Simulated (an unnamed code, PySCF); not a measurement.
The unnamed-code input:
Unnamed-code input:
```yaml
crystal:
  periodic: [false, false, false]
  atoms:
    - {symbol: C, position_ang: [-1.32804898, 0.28654700, -0.99739366]}
    - {symbol: N, position_ang: [-0.54716568, 0.48378375, 0.21435778]}
    - {symbol: C, position_ang: [-1.27371006, -0.02765360, 1.35459525]}
    - {symbol: C, position_ang: [0.78613441, -0.17415930, 0.13577455]}
    - {symbol: C, position_ang: [1.78528448, 0.75835967, -0.53003741]}
    - {symbol: O, position_ang: [0.85373228, -1.46358153, -0.02632778]}
    - {symbol: H, position_ang: [-2.29508084, 0.80576201, -0.92112488]}
    - {symbol: H, position_ang: [-0.77365157, 0.70545596, -1.83755124]}
    - {symbol: H, position_ang: [-1.52022664, -0.77971394, -1.20485894]}
    - {symbol: H, position_ang: [-0.69318679, 0.17802262, 2.25515176]}
    - {symbol: H, position_ang: [-1.44127628, -1.11674660, 1.29696746]}
    - {symbol: H, position_ang: [-2.24995037, 0.47050717, 1.43696649]}
    - {symbol: H, position_ang: [2.79662508, 0.38295767, -0.36175633]}
    - {symbol: H, position_ang: [1.65761230, 0.85615742, -1.62777069]}
    - {symbol: H, position_ang: [1.70147761, 1.76120120, -0.10353830]}
basis:
  gaussian:
    orbitals: STO-3G
hamiltonian:
  xc: pbe0
total_charge: -1
magnetization: {spin_polarized: true, initial_magnetization: 1}
accuracy: high
```

Q: Convert this to an input for PySCF.

A: This is not unique; one that fits is 
```python
from pyscf import gto, scf, dft

mol = gto.Mole()
mol.atom = '''
    C    -1.32804898    0.28654700   -0.99739366
    N    -0.54716568    0.48378375    0.21435778
    C    -1.27371006   -0.02765360    1.35459525
    C     0.78613441   -0.17415930    0.13577455
    C     1.78528448    0.75835967   -0.53003741
    O     0.85373228   -1.46358153   -0.02632778
    H    -2.29508084    0.80576201   -0.92112488
    H    -0.77365157    0.70545596   -1.83755124
    H    -1.52022664   -0.77971394   -1.20485894
    H    -0.69318679    0.17802262    2.25515176
    H    -1.44127628   -1.11674660    1.29696746
    H    -2.24995037    0.47050717    1.43696649
    H     2.79662508    0.38295767   -0.36175633
    H     1.65761230    0.85615742   -1.62777069
    H     1.70147761    1.76120120   -0.10353830
'''
mol.basis = 'sto-3g'
mol.charge = -1
mol.spin = 1
mol.verbose = 4
mol.build()

mf = dft.UKS(mol)
mf.xc = 'pbe0'
mf.grids.atom_grid = (99, 590)
mf.grids.prune = None
mf.kernel()
```

Both were run: the unnamed code gave -283.647173 Eh and PySCF -283.647173 Eh, 0.000 mEh apart.
